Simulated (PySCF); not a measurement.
# Correlation energy of Pd⁻ (palladium, charge -1)

[Kr] 4d10 5s1, 2S determinant. Computed with PySCF 2.14 in aug-cc-pVTZ-DK (9s8p6d3f2g, 102 functions), with the spin-free X2C one-electron Hamiltonian (Gaussian nucleus). Frozen: [Kr]; 11 electrons correlated.

| level | correlation energy (mhartree) |
| --- | --- |
| CCSD | -363.39 |
| (T) | -22.51 |
| CCSD(T) | -385.90 |

Diagnostics: T1 = 0.077, D1 = 0.3541, largest double amplitude 0.019.

Problem. Is a single reference adequate?

Solution. Largely. T1 is above 0.03 while the doubles stay small, so the singles mainly relax the orbitals.
